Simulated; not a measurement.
Ionisation ladder of lawrencium, from Lr I to Lr XXII. Each ion is in the ground configuration listed by NIST, and IE = E(next ion) - E(this ion). Calculated with a radial shooting solver on a logarithmic mesh with Libxc functionals: Dirac Kohn-Sham, relativistic LDA (MacDonald-Vosko exchange, VWN5 correlation), spin-unpolarised, spherical densities, finite nucleus; open shells fill j = l - 1/2 first; Fermi nuclear charge, rms radius 5.95 fm (estimated from 0.836 A^(1/3) + 0.57 fm).

species,configuration,E (hartree),"IE, Delta-SCF (eV)","IE, NIST (eV)",kind,error (eV)
Lr I,[Rn] 5f14 7s2 7p1,-37603.7671,4.862,4.96,exp.,-0.098
Lr II,[Rn] 5f14 7s2,-37603.5884,15.072,14.54,theory,+0.532
Lr III,[Rn] 5f14 7s1,-37603.0345,22.043,21.80,theory,+0.243
Lr IV,[Rn] 5f14,-37602.2245,45.061,43.6,semi-emp.,+1.461
Lr V,[Rn] 5f13,-37600.5685,63.101,56,theory,+7.101
Lr VI,[Rn] 5f12,-37598.2496,82.348,80,theory,+2.348
Lr VII,[Rn] 5f11,-37595.2234,102.67,96,theory,+6.7
Lr VIII,[Rn] 5f10,-37591.4503,123.97,121,theory,+3.0
Lr IX,[Rn] 5f9,-37586.8946,146.17,143,theory,+3.2
Lr X,[Rn] 5f8,-37581.5231,169.21,165,theory,+4.2
Lr XI,[Rn] 5f7,-37575.3048,193.05,197,theory,-4.0
Lr XII,[Rn] 5f6,-37568.2104,221.53,216,theory,+5.5
Lr XIII,[Rn] 5f5,-37560.0694,247.13,244,theory,+3.1
Lr XIV,[Rn] 5f4,-37550.9873,172.59,269,theory,-96.4
Lr XV,[Hg] 5f8 6p1,-37544.6449,281.31,290,theory,-8.7
Lr XVI,[Hg] 5f8,-37534.3069,293.26,322,theory,-28.7
Lr XVII,[Hg] 5f7,-37523.5299,320.14,344,theory,-23.9
Lr XVIII,[Hg] 5f6,-37511.7649,351.96,374,theory,-22.0
Lr XIX,[Hg] 5f5,-37498.8305,380.44,403,theory,-22.6
Lr XX,[Hg] 5f4,-37484.8496,409.54,431,theory,-21.5
Lr XXI,[Hg] 5f3,-37469.7992,439.25,459,theory,-19.8
Lr XXII,[Hg] 5f2,-37453.6572,469.54,487,theory,-17.5

Reference values: NIST Atomic Spectra Database (exp. = measured, semi-emp. = semi-empirical, theory = theoretical value adopted there). The ionisation energy per charge of the ion left behind rises most, in proportion, at Lr II ([Rn] 5f14 7s2), from 4.862 to 7.536 eV. Spin polarisation and multiplet splitting are left out, so open shells lie too high by an amount that depends on their filling. Where the value falls from one ion to the next, the NIST configurations are not the lowest of this model.

Beside tabulated values, note that spin-unpolarised runs miss the spin-polarisation part of the exchange energy of open shells.

Cost: 23 timed runs behind this took 0.16 to 2.8 s of wall time each (median 0.17 s), on one thread (processor not recorded).
